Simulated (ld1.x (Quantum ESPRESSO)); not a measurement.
## Logarithmic derivatives: Ra (Z = 88), TM

| Property | Result |
| --- | --- |
| Element | radium (Ra) |
| Generator | ld1.x (Quantum ESPRESSO) 7.5 |
| Type | norm-conserving Troullier–Martins (Kleinman–Bylander form) |
| Functional | PBE |
| Relativity | scalar-relativistic |
| Frozen core | [Rn] |
| Valence charge | 2 |
| Reference configuration | 6d0 7s2 7p0 |
| Partial waves | 7s (bound): rc 4.15 bohr; 7p (bound, empty): rc 3.40 bohr; 6d (bound, empty): rc 3.50 bohr |
| Local potential | all-electron potential smoothed inside 4.10 bohr (lloc = -1) |
| Core correction | none |

The phase is arctan(r·u′/u) with u = r·R(r), unwrapped; energies in Ry, scanned from -2 to 5 Ry. A pole is an energy at which the radial function vanishes at the test radius. The pseudo phase is shifted by a multiple of π to meet the all-electron one at the reference energy, and phase errors are pseudo minus all-electron; the curves can meet again beyond the range given. Levels narrower than the energy grid can be missing from the lists of poles.

Q: For each channel, where are the poles, and over which energies does the pseudopotential scatter like the atom?

A:

```json
{"channel": "s", "radius (bohr)": "4.50", "reference energy (Ry)": "-0.24", "poles, all-electron": "0.48, 3.67", "poles, pseudo": "0.42, 1.89", "unbroken range about the reference energy with phases within 0.05 rad": "below 0.7", "phase error 1 Ry above the reference energy (rad)": "-0.052"}
{"channel": "p", "radius (bohr)": "4.50", "reference energy (Ry)": "-0.07", "poles, all-electron": "-1.19, 1.26, 4.74", "poles, pseudo": "-1.39, 1.08, 3.86", "unbroken range about the reference energy with phases within 0.05 rad": "-1.1 to 1.3", "phase error 1 Ry above the reference energy (rad)": "-0.034"}
{"channel": "d", "radius (bohr)": "4.50", "reference energy (Ry)": "-0.10", "poles, all-electron": "0.23, 2.60", "poles, pseudo": "0.23, 3.14", "unbroken range about the reference energy with phases within 0.05 rad": "below 0.8", "phase error 1 Ry above the reference energy (rad)": "+0.094"}
```

Note: ghost state, extra bound levels that the all-electron valence spectrum of the same l lacks: p at -19.2 eV. A true bound ghost makes a file unfit for plane-wave use.

Phases in the s channel:

```json
{"E (Ry)": "-2.00", "all-electron": "1.393", "pseudo": "1.391"}
{"E (Ry)": "-1.76", "all-electron": "1.377", "pseudo": "1.375"}
{"E (Ry)": "-1.52", "all-electron": "1.355", "pseudo": "1.353"}
{"E (Ry)": "-1.28", "all-electron": "1.325", "pseudo": "1.323"}
{"E (Ry)": "-1.04", "all-electron": "1.278", "pseudo": "1.276"}
{"E (Ry)": "-0.80", "all-electron": "1.195", "pseudo": "1.191"}
{"E (Ry)": "-0.56", "all-electron": "0.995", "pseudo": "0.991"}
{"E (Ry)": "-0.32", "all-electron": "0.178", "pseudo": "0.176"}
{"E (Ry)": "-0.08", "all-electron": "-1.108", "pseudo": "-1.112"}
{"E (Ry)": "0.16", "all-electron": "-1.425", "pseudo": "-1.434"}
{"E (Ry)": "0.40", "all-electron": "-1.544", "pseudo": "-1.562"}
{"E (Ry)": "0.64", "all-electron": "-1.616", "pseudo": "-1.651"}
{"E (Ry)": "0.88", "all-electron": "-1.676", "pseudo": "-1.760"}
{"E (Ry)": "1.12", "all-electron": "-1.743", "pseudo": "-2.088"}
{"E (Ry)": "1.36", "all-electron": "-1.841", "pseudo": "-4.182"}
{"E (Ry)": "1.60", "all-electron": "-2.053", "pseudo": "-4.590"}
{"E (Ry)": "1.84", "all-electron": "-2.822", "pseudo": "-4.696"}
{"E (Ry)": "2.08", "all-electron": "-4.068", "pseudo": "-4.762"}
{"E (Ry)": "2.32", "all-electron": "-4.414", "pseudo": "-4.825"}
{"E (Ry)": "2.56", "all-electron": "-4.538", "pseudo": "-4.913"}
{"E (Ry)": "2.80", "all-electron": "-4.603", "pseudo": "-5.101"}
{"E (Ry)": "3.04", "all-electron": "-4.644", "pseudo": "-5.902"}
{"E (Ry)": "3.28", "all-electron": "-4.674", "pseudo": "-7.290"}
{"E (Ry)": "3.52", "all-electron": "-4.699", "pseudo": "-7.592"}
{"E (Ry)": "3.76", "all-electron": "-4.720", "pseudo": "-7.697"}
{"E (Ry)": "4.00", "all-electron": "-4.740", "pseudo": "-7.751"}
{"E (Ry)": "4.24", "all-electron": "-4.761", "pseudo": "-7.786"}
{"E (Ry)": "4.48", "all-electron": "-4.784", "pseudo": "-7.812"}
{"E (Ry)": "4.72", "all-electron": "-4.812", "pseudo": "-7.832"}
{"E (Ry)": "4.96", "all-electron": "-4.851", "pseudo": "-7.850"}
```

The run behind this took 3.1 s (wall time) on one thread (processor not recorded).
